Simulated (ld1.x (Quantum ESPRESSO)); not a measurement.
## Building the ultrasoft potential for Ag (Z = 47) (PBE, scalar-relativistic).

Input for ld1.x (Quantum ESPRESSO) 7.5:

```
&input
   title='Ag', zed=47., rel=1, dft='PBE', iswitch=3,
   config='[Kr] 4d10 5s1 5p0',
   nld=3, rlderiv=2.45, eminld=-6.0, emaxld=5.0, deld=0.02
 /
 &inputp
   pseudotype=3, tm=.true., lloc=-1, rcloc=1.45,
   nlcc=.true., new_core_ps=.true.,
   file_pseudopw='Ag.UPF', file_wfcaegen='ae.wfc', file_wfcncgen='nc.wfc', file_beta='beta', file_chi='chi', file_wfcusgen='us.wfc'
 /
6
5S  1  0   1.00   0.00  1.85  1.95  0.0
5S  1  0   0.00   1.35  1.85  1.95  0.0
4P  2  1   6.00   0.00  1.35  1.65  0.0
5P  3  1   0.00   0.00  1.35  1.65  0.0
4D  3  2  10.00   0.00  1.90  2.25  0.0
4D  3  2   0.00  -0.05  1.90  2.25  0.0
 &test
   configts(1)='4p6 4d10 5s1 5p0'
 /
```

Command:

```bash
ld1.x < Ag.in > Ag.out
```

Resulting log (shortened: banner, matrices, multipoles, cross overlaps and the repeated all-electron block are left out):

```
[... start of the log left out ...]
       Setting wfc to zero for this iteration
       (This warning will only be printed once per wavefunction)

       Zero norm: self consistency problem; state:  3 (l=  0, j=0.0)

     ------------------- End of pseudopotential generation -------------------

     Computing logarithmic derivative in   2.44397

       Warning: n=2, l=1 expected 0 nodes, found 2
       Setting wfc to zero for this iteration
       (This warning will only be printed once per wavefunction)

       Zero norm: self consistency problem; state:  3 (l=  0, j=0.0)

       Warning: n=3, l=2 expected 0 nodes, found 1
       Setting wfc to zero for this iteration
       (This warning will only be printed once per wavefunction)

       Zero norm: self consistency problem; state:  2 (l=  2, j=0.0)
       Zero norm: self consistency problem; state:  3 (l=  0, j=0.0)
       Zero norm: self consistency problem; state:  3 (l=  0, j=0.0)
       Zero norm: self consistency problem; state:  1 (l=  1, j=0.0)
       Zero norm: self consistency problem; state:  2 (l=  2, j=0.0)
       Zero norm: self consistency problem; state:  3 (l=  0, j=0.0)
       Zero norm: self consistency problem; state:  3 (l=  0, j=0.0)
       Zero norm: self consistency problem; state:  3 (l=  0, j=0.0)
       Zero norm: self consistency problem; state:  3 (l=  0, j=0.0)
       Zero norm: self consistency problem; state:  2 (l=  2, j=0.0)

 %%%%%%%%%%%%%%%%%%%%%%%%%%%%%%%%%%%%%%%%%%%%%%%%%%%%%%%%%%%%%%%%%%%%%%%%%%%%%%
     Error in routine chargeps (1):
     negative rho
 %%%%%%%%%%%%%%%%%%%%%%%%%%%%%%%%%%%%%%%%%%%%%%%%%%%%%%%%%%%%%%%%%%%%%%%%%%%%%%

     stopping ...
```

The run stopped because the pseudo-density turned negative during the self-consistent test, most likely because a state had been found with a wrong node count and its wave set to zero before.

The run took about 0.64 s on one core of a shared server CPU.
